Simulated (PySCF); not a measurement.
# Electric field gradients and quadrupole coupling constants

Compound: RuCp(CO)2F, C₇H₅FO₂Ru (singlet state).
Geometry (PBE0-D3(BJ)/def2-SVP, Å), atoms numbered from 1 in this order:
```xyz
16
C7H5FO2Ru angstrom
Ru    -0.0881   -0.0967   -0.7583
C     -1.2214    0.1081    1.1821
C     -0.1579    1.0758    1.1070
C      1.0755    0.3724    1.0544
C      0.7867   -1.0380    1.0989
C     -0.6221   -1.1776    1.1763
H     -2.2866    0.3208    1.2462
H     -0.2753    2.1585    1.1249
H      2.0667    0.8229    1.0270
H      1.5135   -1.8477    1.0884
H     -1.1631   -2.1223    1.1375
C      1.3713   -0.1420   -1.9174
O      2.3055   -0.1429   -2.5780
C     -0.9255    1.1985   -1.8023
O     -1.4328    2.0442   -2.3830
F     -0.9807   -1.5680   -1.7371
```

Field gradients from the PBE0/pcSseg-1 (def2-TZVP on Ru) density (PySCF, non-relativistic but for the core potentials past Kr), principal values in atomic units, ordered |Vxx| ≤ |Vyy| ≤ |Vzz|:

```csv
atom,Vxx,Vyy,Vzz
O13,-0.0293,-0.1463,0.1755
O15,-0.0354,-0.1422,0.1776
```

**Question.** Find the asymmetry η = (Vxx − Vyy)/Vzz and the couplings χ = eQV/h (234.96 MHz × Q in barn × V in au), with Q(17O) = −0.0256 b.

**Answer.** 
```csv
atom,environment,nucleus,η,χzz (MHz),χxx (MHz),χyy (MHz)
O13,oxygen bonded to C,17O,0.67,-1.056,0.176,0.880
O15,oxygen bonded to C,17O,0.60,-1.068,0.213,0.855
```

The tensor is traceless: Vxx + Vyy + Vzz = 0.

**Question.** What is Vzz at O13 in SI units (1 au = 9.71736 × 10²¹ V/m²)?

**Answer.** 0.1755 au = 1.706 × 10²¹ V/m².

Were the hydrogens deuterons (Q(2H) = 0.00286 b), χzz would run from 206 kHz (H11) to 210 kHz (H7 and H10).

Geometry: PBE0-D3(BJ)/def2-SVP; no solvent, vibrations or thermal averaging. Atoms past krypton carry effective core potentials; spin–orbit coupling is left out. The small basis limits the accuracy of the gradients.

The PBE0/pcSseg-1 Ru:def2-TZVP NMR shielding run behind this (16 atoms in its input) needed 3.6 min of wall time on one thread of Intel Xeon at 2.5 GHz, with a peak memory of 1.3 GiB. The host was shared, so the time is rough.
